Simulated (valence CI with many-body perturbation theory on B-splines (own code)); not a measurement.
Results of a calculation; reference values are marked as such.
**A CI+MBPT run for Hs⁸⁶⁺**

The program does CI of the valence electrons with many-body perturbation theory for a frozen closed Dirac-Fock core.

Command, and the settings that its task file holds:

```sh
python run_cv.py task.json out
```

```
atom Hs  Z=108  mass_number=269  rms_radius_fm=5.9666
core [Ar]
valence 3d4
avg = 1
basis = S
breit = 1
cap = 10000
capref = 1200
cscale = 1
de = 0.0
dress = 0
eps = 2e-08
extrap = 1
h = 0.27
hh = 1
l2 = 3
lcore = 6
maxit = 60
n2 = 5
natural = 1
nlev = 21
nno = [3, 3, 3, 3, 1]
nroot = 26
ns = 4
nsp = [3, 3, 2, 2, 0]
pt2 = 1
qed = 1
rpa = 1
s1 = 1
s2 = 1
s3 = 1
screen = 1
tol = 2e-05
whole = 1
```

Log. The first blocks belong to the next ion, which gives the ionisation energy. Fields: 2J, parity (1 odd), roots, reference size, generating configurations, candidates as configurations/state functions, variational space P, stored matrix elements, Davidson steps; e2 is the range of second-order energies in hartree. The first line gives the box (bohr), its intervals, the orbitals and the steps of their self-consistent field. Window is the range of levels sought, series limit the energy at which the first omitted orbital would enter, core excitation an estimate of the first excitation out of the core, left out the lowest levels not solved, and shifts from estimates the range by which levels moved from their first estimate, all in cm⁻¹.

```
rmax 1.3 intervals 53 orbitals 40 references ['3d4', '3d3 4s', '3d3 4p'] scf 2 t 0.5
2J=3 par=0 roots 2 ref 27 generators 2 cand 795/1922 P 424/999 nnz 0 it 0
2J=3 par=0 roots 2 ref 27 generators 3 cand 387/950 P 686/1697 nnz 0 it 5
   second order: generators 3 cand 125/252 e2 -0.00000 -0.00000
reference levels 556, estimated 5, window 3269414 1/cm; series limit 68332962, core excitation 4086767
2J=0 par=0 roots 1 ref 17 generators 1 cand 39/46 P 356/432 nnz 0 it 0
2J=0 par=0 roots 1 ref 17 generators 2 cand 802/1636 P 460/726 nnz 0 it 0
   second order: generators 3 cand 1080/2203 e2 -0.00001 -0.00001
2J=2 par=0 roots 1 ref 36 generators 1 cand 375/1845 P 571/2693 nnz 2.3e+06 it 3
2J=2 par=0 roots 1 ref 36 generators 2 cand 631/2713 P 710/3429 nnz 3.4e+06 it 4
   second order: generators 3 cand 492/1977 e2 -0.00000 -0.00000
2J=8 par=0 roots 1 ref 42 generators 1 cand 331/2635 P 581/3512 nnz 4e+06 it 3
2J=8 par=0 roots 1 ref 42 generators 3 cand 602/4070 P 710/4514 nnz 6.1e+06 it 4
   second order: generators 4 cand 1238/9625 e2 -0.00001 -0.00001
2J=4 par=0 roots 1 ref 51 generators 2 cand 794/5220 P 569/3565 nnz 3.8e+06 it 3
2J=4 par=0 roots 1 ref 51 generators 3 cand 665/4202 P 729/4870 nnz 6.9e+06 it 5
   second order: generators 4 cand 1283/9796 e2 -0.00001 -0.00001
2J=6 par=0 roots 1 ref 49 generators 2 cand 804/5716 P 527/3556 nnz 4e+06 it 3
2J=6 par=0 roots 1 ref 49 generators 3 cand 677/4702 P 705/4963 nnz 7.6e+06 it 4
   second order: generators 4 cand 1277/10669 e2 -0.00001 -0.00001
left out: unestimated 6730666, estimated none, shifts from estimates 0 to 14
```

Q: What became of the run, and why?

A: It gave no result: the setting left no core shell for the response of the core. The program said: "need at least one array to concatenate".

Run time: the calculation behind this lasted 4.7 s of wall time on one thread of Intel Xeon 6975P-C (Granite Rapids). The host was shared with other jobs.
